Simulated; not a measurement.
Reactions of CH4O3W (`[CH3][W](=[O])(=[O])[OH]`).

Program: an electronic-structure code. Geometries: PBE0-D4/def2-TZVP. ΔE: electronic, gas phase. CBS: MP2 limit from def2 TZ/QZ plus the TZ coupled-cluster correction, frozen cores. This one scheme is used for every species. Functionals use def2-TZVPP. def2 core potentials past Kr. For W outer-core shells are correlated without core-valence functions, which leaves a few kJ/mol of doubt a bond. One conformer a species, not always the lowest.

```json
{"reaction": "`[CH3][W](=[O])(=[O])[OH]` + H₂O → `[O]=[W](=[O])([OH])[OH]` + CH₄", "B2PLYP (eV)": "-1.20", "CCSD/CBS(def2) (eV)": "-1.05", "PBE0-D4 (eV)": "-1.12"}
{"reaction": "`[CH3][W](=[O])(=[O])[OH]` + HCl → `[O]=[W](=[O])([OH])[Cl]` + CH₄", "B2PLYP (eV)": "-1.47", "CCSD/CBS(def2) (eV)": "-1.31", "PBE0-D4 (eV)": "-1.40"}
{"reaction": "`[CH3][W](=[O])(=[O])[OH]` + `N[Si](O)(Cl)Cl` → `[CH3][W]([NH2])(=[O])=[O]` + `O[Si](O)(Cl)Cl`", "B2PLYP (eV)": "-0.17", "CCSD/CBS(def2) (eV)": "-0.19", "PBE0-D4 (eV)": "-0.15"}
{"reaction": "`[CH3][W](=[O])(=[O])[OH]` + H–F → `[O]=[W](=[O])([OH])[F]` + CH₄", "B2PLYP (eV)": "-1.46", "CCSD/CBS(def2) (eV)": "-1.26", "PBE0-D4 (eV)": "-1.36"}
{"reaction": "`[CH3][W](=[O])(=[O])[OH]` + CH₄ → `[CH3][W]([CH3])(=[O])=[O]` + H₂O", "B2PLYP (eV)": "1.41", "CCSD/CBS(def2) (eV)": "1.30", "PBE0-D4 (eV)": "1.32"}
{"reaction": "`[CH3][W](=[O])(=[O])[OH]` + H–F → `[CH3][W](=[O])(=[O])[F]` + H₂O", "B2PLYP (eV)": "-0.26", "CCSD/CBS(def2) (eV)": "-0.22", "PBE0-D4 (eV)": "-0.24"}
{"reaction": "`[CH3][W](=[O])(=[O])[OH]` + NH₃ → `[CH3][W]([NH2])(=[O])=[O]` + H₂O", "B2PLYP (eV)": "0.28", "CCSD/CBS(def2) (eV)": "0.22", "PBE0-D4 (eV)": "0.24"}
{"reaction": "`[CH3][W](=[O])(=[O])[OH]` + HCl → `[CH3][W](=[O])(=[O])[Cl]` + H₂O", "B2PLYP (eV)": "-0.26", "CCSD/CBS(def2) (eV)": "-0.25", "PBE0-D4 (eV)": "-0.26"}
```

Task: Give the CCSD(T)/CBS values in the same order. (Best estimate.)

Result: Computed: -1.05, -1.35, -0.19, -1.26, 1.29, -0.21, 0.21, -0.29 eV.

Largest T1 diagnostic: 0.023, for `[CH3][W]([CH3])(=[O])=[O]`.

Wall-clock times of runs on species here (2 to 11 atoms): PBE0-D4/def2-TZVPP single point (15 runs), 0.15 to 5.5 s each on 2 to 4 threads; PBE0-D4/def2-TZVP relaxation (15 runs), 0.65 to 75 s each on 2 to 4 threads, plus one NVIDIA H100 GPU for one of the runs; PBE0-D4/def2-TZVP vibrational analysis (14 runs), 0.8 s to 3.2 min each on 2 to 4 threads; CCSD(T)/def2-TZVPP single point (15 runs), 0.25 s to 6.9 min each on 2 to 4 threads, plus one NVIDIA H100 GPU for one of the runs. They ran on various AMD EPYC, Arm Neoverse and Intel Xeon processors (where recorded). Some hosts and some GPUs were shared with other jobs. The program was a development build.
